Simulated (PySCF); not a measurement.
Here is a job for PySCF.
```python
from pyscf import gto, scf, dft

mol = gto.Mole()
mol.atom = '''
    C    -1.892236   -0.248061    0.135975
    C    -0.542414    0.341782    0.244124
    C     0.629470   -0.258106   -0.428940
    O     1.865415    0.254680    0.015637
    H    -1.840306   -1.279455   -0.206796
    H    -2.410016   -0.217702    1.097006
    H    -2.517989    0.310569   -0.570488
    H    -0.425745    1.310688    0.699193
    H     0.606466   -1.358356   -0.316190
    H     0.620820   -0.056391   -1.513885
    H     1.874534    0.239525    0.979100
'''
mol.basis = '6-31g'
mol.charge = 0
mol.spin = 1
mol.verbose = 4
mol.build()

mf = dft.UKS(mol)
mf.xc = 'b3lyp'
mf.kernel()
```

**Question.** What does this run give for the nuclear repulsion energy, Mulliken (on the basis functions themselves) charges in atom order, total energy, dipole moment, HOMO energy, number of basis functions?

**Answer.** 
```json
{
  "nuclear_repulsion_energy": "122.3539 Eh",
  "Mulliken (on the basis functions themselves) charges in atom order": "C1 -0.46, C2 -0.10, C3 -0.05, O4 -0.60, H5 0.14, H6 0.15, H7 0.15, H8 0.13, H9 0.12, H10 0.16, H11 0.35",
  "total_energy": "-193.6265 Eh",
  "dipole_moment": "2.14 D",
  "HOMO energy": "-5.11 eV",
  "number_of_basis_functions": "50"
}
```

These values belong to the state on which the SCF converged, which isn't shown to be the lowest.
